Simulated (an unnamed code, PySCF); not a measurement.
Gas-phase reaction R1 + R2 → P1, each structure at its B3LYP-D3(BJ)/def2-TZVP stationary point, reached from a drawn start (curvature not checked).
P1, CH6O (SMILES C.O) (charge 0, multiplicity 1, Z-matrix in Å and degrees):
```
C
H 1 1.0887
H 1 1.0892 2 109.33
H 1 1.0896 2 109.22 3 -120.35
H 1 1.0901 2 109.00 4 -119.66
H 3 2.4818 1 93.32 2 173.48
O 6 0.9627 3 117.31 1 136.61
H 7 0.9627 6 104.77 3 -44.23
```
R1: CH4 (SMILES C), charge 0, multiplicity 1.
R2, H2O (SMILES O) (charge 0, multiplicity 1):
```csv
atom,x (Å),y (Å),z (Å)
O,0.0000,0.0000,0.3896
H,0.0000,0.7650,-0.1949
H,0.0000,-0.7650,-0.1949
```

P less R. No zero-point or thermal terms. One arrangement of each flexible species, with no search for the lowest. No counterpoise correction.

Correlated levels freeze the cores.

Run with the unnamed code (Gaussian basis) for Hartree–Fock, density functionals and correlated methods; PySCF for the D3/D4 terms. Each number belongs to the level named beside it.

Q: Predict the reaction energy from r2SCAN-D3(BJ)/def2-TZVPPD.

A: -43 meV

Q: Predict the reaction energy from SCS-MP2/aug-cc-pVQZ.

A: -22 meV

Q: Predict the reaction energy from HF/aug-cc-pVDZ.

A: 7 meV

The unnamed code is an electronic-structure program.
